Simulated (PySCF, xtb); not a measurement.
Al2(mu-Br)2(OH)4 (Al2Br2H4O4), SMILES [OH][Al]([Br])[OH].[OH][Al]([Br])[OH] (of the two monomers; the molecule is their bridged dimer), neutral, multiplicity 1.

xtb with GFN2-xTB at its own geometry gives an orbital gap of 6.76 eV and a dipole moment of 0.20 D.

The structure is a stationary point at PBE0-D3(BJ)/def2-SVP. The isomer is the one that the SMILES or the coordinates give; other isomers of the formula were not compared. Other conformers were not sampled.

### Question
What does B3LYP/def2-SVP (PySCF) give? (Estimate from the structure and the level; the computed values follow.)

### Answer
gap 7.75 eV (levels -8.14 and -0.39 eV), dipole 2.54 D.
